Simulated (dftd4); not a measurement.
H₂ClSi, charge +1, singlet, geometry from GFN2-xTB (a state made from the parent by changing its charge); D4 for b3lyp (dftd4).

Here is a job for dftd4.
```
$ dftd4 mol.xyz --func b3lyp --charge 1 --json dftd4.json --noedisp --grad

# file mol.xyz
4

Si    -0.94269567     0.01012546    -0.02707879
Cl     0.98099277    -0.01053681     0.02817887
H     -1.72598901     1.23865864    -0.06654742
H     -1.75314884    -1.20128934    -0.03339030
```

Output, abridged:

```
                    ____  _____ _____     ____  _  _
      -------------|  _ \|  ___|_   _|---|  _ \| || |------------
     |             | | | | |_    | | ___ | | | | || |_           |
     |             | |_| |  _|   | ||___|| |_| |__   _|          |
     |             |____/|_|     |_|     |____/   |_|            |
     |             ===================================           |
     |            E. Caldeweyher, S. Ehlert & S. Grimme          |
     |          Mulliken Center for Theoretical Chemistry        |
     |                    University of Bonn                     |
      -----------------------------------------------------------

Rational (Becke-Johnson) damping: b3lyp-D4-ATM
---------------------
  s6         1.0000
  s8         2.0293
  s9         1.0000
  a1         0.4087
  a2         4.5381
 alp        16.0000
--------------------

Dispersion energy:      -3.1352925267785E-03 Eh

Gradient norm:           1.5642500710327E-04 Eh/a0
--------------------------------------------------
     #    Z           dE/dx      dE/dy      dE/dz
--------------------------------------------------
     1   14 Si   -1.181E-05  1.269E-07 -3.393E-07
     2   17 Cl    1.214E-04 -1.303E-06  3.486E-06
     3    1 H    -5.430E-05  4.291E-05 -2.148E-06
     4    1 H    -5.524E-05 -4.174E-05 -9.981E-07
--------------------------------------------------

Virial:
--------------------------------------------------
      component           x          y          z
--------------------------------------------------
          x       6.061E-04 -4.338E-06  1.738E-05
          y      -4.338E-06  1.952E-04 -2.839E-06
          z       1.738E-05 -2.839E-06  5.361E-07
--------------------------------------------------

[Info] Dispersion results written to 'dftd4.txt'
[Info] JSON dump of results written to 'dftd4.json'
```
